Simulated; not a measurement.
All-electron atom: Cs4+ in [Kr] 4d10 5s2 5p3.

All-electron calculation, Dirac Kohn-Sham, RPBE, spin-unpolarised, spherical densities, finite nucleus; open shells are shared between the two j in proportion to 2j + 1; Fermi nuclear charge, rms radius 4.8041 fm. Program: a radial shooting solver on a logarithmic mesh with Libxc functionals.

Energy parts (hartree):
total: -7786.4131
kinetic: 8291.6231
electron-nucleus: -18852.4114
Hartree: 2966.0429
exchange-correlation: -191.6677

Orbitals (lengths in bohr, moments of r in powers of bohr; <r^-3> diverges for s and p1/2; r(max) is where P^2 peaks; r(90%) holds 90 % of the orbital's charge):
1s1/2: occ. 2; eigenvalue (hartree) -1316.172; <1/r> 59.40; r(max) 0.01678; r(90%) 0.0470; small-component weight 4.12e-02
2s1/2: occ. 2; eigenvalue (hartree) -207.7504; <1/r> 13.92; r(max) 0.09502; r(90%) 0.173; small-component weight 8.86e-03
2p1/2: occ. 2; eigenvalue (hartree) -195.5277; <1/r> 13.90; r(max) 0.07270; r(90%) 0.154; small-component weight 8.90e-03
2p3/2: occ. 4; eigenvalue (hartree) -182.5829; <1/r> 12.73; r(max) 0.07768; r(90%) 0.162; <r^-3> 5924; small-component weight 8.41e-03
3s1/2: occ. 2; eigenvalue (hartree) -44.47019; <1/r> 4.991; r(max) 0.2727; r(90%) 0.439; small-component weight 2.66e-03
3p1/2: occ. 2; eigenvalue (hartree) -39.36665; <1/r> 4.901; r(max) 0.2592; r(90%) 0.434; small-component weight 2.60e-03
3p3/2: occ. 4; eigenvalue (hartree) -36.88503; <1/r> 4.612; r(max) 0.2702; r(90%) 0.450; <r^-3> 1163; small-component weight 2.47e-03
3d3/2: occ. 4; eigenvalue (hartree) -27.92585; <1/r> 4.471; r(max) 0.2186; r(90%) 0.426; <r^-3> 188.0; small-component weight 2.35e-03
3d5/2: occ. 6; eigenvalue (hartree) -27.39898; <1/r> 4.397; r(max) 0.2217; r(90%) 0.431; <r^-3> 172.7; small-component weight 2.31e-03
4s1/2: occ. 2; eigenvalue (hartree) -9.68306; <1/r> 2.035; r(max) 0.6428; r(90%) 0.999; small-component weight 7.89e-04
4p1/2: occ. 2; eigenvalue (hartree) -7.85015; <1/r> 1.929; r(max) 0.6566; r(90%) 1.05; small-component weight 7.26e-04
4p3/2: occ. 4; eigenvalue (hartree) -7.34339; <1/r> 1.836; r(max) 0.6806; r(90%) 1.09; <r^-3> 238.1; small-component weight 6.84e-04
4d3/2: occ. 4; eigenvalue (hartree) -4.36009; <1/r> 1.606; r(max) 0.7154; r(90%) 1.25; <r^-3> 30.84; small-component weight 5.45e-04
4d5/2: occ. 6; eigenvalue (hartree) -4.27540; <1/r> 1.583; r(max) 0.7235; r(90%) 1.26; <r^-3> 28.10; small-component weight 5.35e-04
5s1/2: occ. 2; eigenvalue (hartree) -2.42045; <1/r> 0.8058; r(max) 1.505; r(90%) 2.33; small-component weight 1.77e-04
5p1/2: occ. 1; eigenvalue (hartree) -1.92226; <1/r> 0.7215; r(max) 1.645; r(90%) 2.60; small-component weight 1.46e-04
5p3/2: occ. 2; eigenvalue (hartree) -1.84300; <1/r> 0.6936; r(max) 1.703; r(90%) 2.69; <r^-3> 37.39; small-component weight 1.38e-04
4f5/2: occ. 0; eigenvalue (hartree) -1.13342; <1/r> 0.9690; r(max) 0.8842; r(90%) 2.35; <r^-3> 2.364; small-component weight 2.22e-04
4f7/2: occ. 0; eigenvalue (hartree) -1.12753; <1/r> 0.9620; r(max) 0.8906; r(90%) 2.37; <r^-3> 2.308; small-component weight 2.19e-04
6s1/2: occ. 0; eigenvalue (hartree) -0.98588; <1/r> 0.3865; r(max) 3.279; r(90%) 4.70; small-component weight 5.63e-05

The highest occupied level is 5p3/2 at -50.151 eV. For comparison, the ionisation energy in NIST's Atomic Spectra Database is 56 eV (theoretical). In exact Kohn-Sham theory the highest level is minus the ionisation energy, but local and semilocal functionals leave it too shallow, through self-interaction and a potential that decays too fast; potentials with the right tail come closer. The electron density at the nucleus is 2.965e+05 e/bohr^3.

Beside tabulated values, note that spin-unpolarised runs miss the spin-polarisation part of the exchange energy of open shells.

The run behind this took 0.18 s of wall time on one thread of Arm Neoverse N1. The host was shared with other jobs, which can slow a run.
